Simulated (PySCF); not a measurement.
## Ionisation energy of Mt⁷⁹⁺ by level of theory

Mt⁷⁹⁺ [Ar] 3d10 4s2 (1S) → Mt⁸⁰⁺ [Ar] 3d10 4s1 (2S), as a difference of total energies. Calculation: PySCF 2.14, in an even-tempered Gaussian basis (17 s from 16 bohr⁻², ratio 2.5; 14 p from 21 bohr⁻², ratio 2.5; 7 d from 37 bohr⁻², ratio 2.5; 4 f from 91 bohr⁻², ratio 2.7; 4 g from 140 bohr⁻², ratio 2.7); the spin-free X2C one-electron Hamiltonian (Gaussian nucleus). Correlated levels: outer shells: [Ne] frozen; virtual orbitals above 40 to 60 times the deepest correlated orbital energy dropped. The calculations carry no spin-orbit coupling.

```tsv
method	ionisation energy (eV)
UHF	7430.5
LDA	7443.9
PBE	7447.0
PBE0	7443.1
r2SCAN	7436.3
TPSSh	7441.5
M06-L	7433.2
MP2 (outer shells)	7433.4
SCS-MP2 (outer shells)	7433.3
```

Problem. How much does correlation contribute at MP2 (outer shells)?

Solution. 7433.4 − (7430.5) = 2.9 eV, measured against UHF.

Breit and QED terms and the two-electron picture change are absent.

For comparison: 7430 ± 140 eV (theoretical estimate listed by NIST; NIST Atomic Spectra Database, ionization energies).
